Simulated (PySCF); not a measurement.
Compound: (Me2Al-mu-AsH2)2, C4H16Al2As2.
Geometry (PBE0-D3(BJ)/def2-SVP, Å), atoms numbered from 1 in this order:
```
atom  x, y, z in Å
Al1    0.8008   -1.5481   -0.7897
C2     0.8772   -1.6511   -2.7504
C3     1.4928   -2.8984    0.4595
As4    1.4917    0.7767    0.0139
Al5   -0.8197    1.5484    0.7838
C6    -1.5056    2.8963   -0.4710
C7    -0.8921    1.6579    2.7442
As8   -1.5075   -0.7806   -0.0110
H9     0.3425   -2.5403   -3.1244
H10    1.9214   -1.7266   -3.0987
H11    0.4327   -0.7699   -3.2413
H12    2.5776   -3.0456    0.3229
H13    1.3302   -2.6226    1.5144
H14    1.0063   -3.8750    0.2973
H15    2.5644    0.7845    1.0732
H16    2.1595    1.6595   -1.0094
H17   -2.5894    3.0528   -0.3380
H18   -1.0128    3.8703   -0.3099
H19   -1.3413    2.6180   -1.5249
H20   -0.4475    0.7777    3.2368
H21   -1.9351    1.7365    3.0954
H22   -0.3547    2.5475    3.1134
H23   -2.5955   -0.8069   -1.0542
H24   -2.1536   -1.6614    1.0282
```

Method used: delta-SCF UKS SCAN, pcX-2 on the ionised atom, pcseg-1 elsewhere, spin-free X2C (PySCF 2.14.0). Each 1s hole has a ground state of its own, since the core basis sits on the ionised atom alone.

```json
{"ionised atom": "C2", "basis functions": "257", "E(ground) (Eh)": "-5158.42562", "E(ionised) (Eh)": "-5147.79921"}
{"ionised atom": "Al1", "basis functions": "268", "E(ground) (Eh)": "-5158.45995", "E(ionised) (Eh)": "-5100.93289"}
```

**Question.** What are the 1s binding energies?

**Answer.** E(ionised) − E(ground), at 27.2114 eV a hartree:

```csv
atom,environment,difference (Eh),binding energy (eV)
C2,carbon bonded to Al and 3 H,10.62641,289.16
Al1,aluminium bonded to 2 As and 2 C,57.52706,1565.39
```

**Question.** How much do the ground-state energies differ, and what would follow from using one of them for all holes?

**Answer.** They run from -5158.4599 Eh (core basis on Al1) to -5158.4256 Eh (on C2), 0.0343 Eh or 0.93 eV apart, for one and the same state in different bases and grids. Pairing the ion of C2 with the ground state of Al1 would put its binding energy 0.93 eV too high.

Only 1s holes are shown. One atom of each set of topologically equivalent atoms was ionised and stands for the set; in this conformer not all members are related by symmetry, and their own values weren't computed. The structure is a single PBE0-D3(BJ)/def2-SVP conformer in the gas phase; no vibrational or solvent corrections.

The PySCF run behind this (24 atoms in its input) took 22 s of wall time on 2 threads of AMD EPYC 9R45, with a peak memory of 1.2 GiB. The host was shared, so the time is rough.
